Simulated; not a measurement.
Reactions of `C[O][Cd][F]`.

Computed with an electronic-structure code on PBE0-D4/def2-TZVP structures; ΔE is electronic, products minus reactants. CCSD(T)/CBS adds triple-zeta CCSD(T) − MP2 to the extrapolated MP2 energy (def2 sets, frozen cores). This one scheme is used for every species. DFT in def2-TZVPP. Elements past krypton have def2 core potentials. For Br, Cd, Sn outer-core shells are correlated without core-valence functions, which leaves a few kJ/mol of doubt a bond. Scalar relativity is left out up to krypton. One conformer a species, not always the lowest.

```csv
reaction,CCSD(T)/CBS(def2) (kJ/mol)
`C[O][Cd][F]` + `O[SiH3]` → `[F][Cd][O][SiH3]` + CH₃OH,-29
`C[O][Cd][F]` + `[NH2][AlH][OH]` → `C[O][AlH][NH2]` + `[OH][Cd][F]`,-5
`C[O][Cd][F]` + CH₃SH → `C[S][Cd][F]` + CH₃OH,-91
`C[O][Cd][F]` + `CCC(=O)OC` → `C[CH2][Cd][F]` + `COC(=O)OC`,?
`C[O][Cd][F]` + `CSCN` → `C[S][Cd][F]` + `COCN`,-76
`C[O][Cd][F]` + `ClC1=CB1` → `C[O][Cd][Cl]` + `FC1=CB1`,-58
`C[O][Cd][F]` + `C[O][Sn][OH]` → `C[O][Sn][O]C` + `[OH][Cd][F]`,?
`C[O][Cd][F]` + NH₃ → `C[O][Cd][NH2]` + H–F,?
`C[O][Cd][F]` + HBr → `[F][Cd][Br]` + CH₃OH,-150
```

Q: Fill in the missing values. (Estimate.)

A: the program gave: `C[O][Cd][F]` + `CCC(=O)OC` → `C[CH2][Cd][F]` + `COC(=O)OC`: -14.2 kJ/mol; `C[O][Cd][F]` + `C[O][Sn][OH]` → `C[O][Sn][O]C` + `[OH][Cd][F]`: -3.7 kJ/mol; `C[O][Cd][F]` + NH₃ → `C[O][Cd][NH2]` + H–F: +40.5 kJ/mol.

Largest T1 diagnostic: 0.018, for `C[O][Cd][F]`.

Wall times of runs on species here (2 to 14 atoms): PBE0-D4/def2-TZVPP single point (24 runs), 0.15 to 7 s each on 2 to 4 threads; PBE0-D4/def2-TZVP vibrational analysis (22 runs), 1.2 s to 3.2 min each on 2 to 4 threads, plus one NVIDIA H100 GPU for one of the runs. They ran on various AMD EPYC, Arm Neoverse and Intel Xeon processors (where recorded). Some hosts and some GPUs were shared, so the times are rough. The program was a development build.
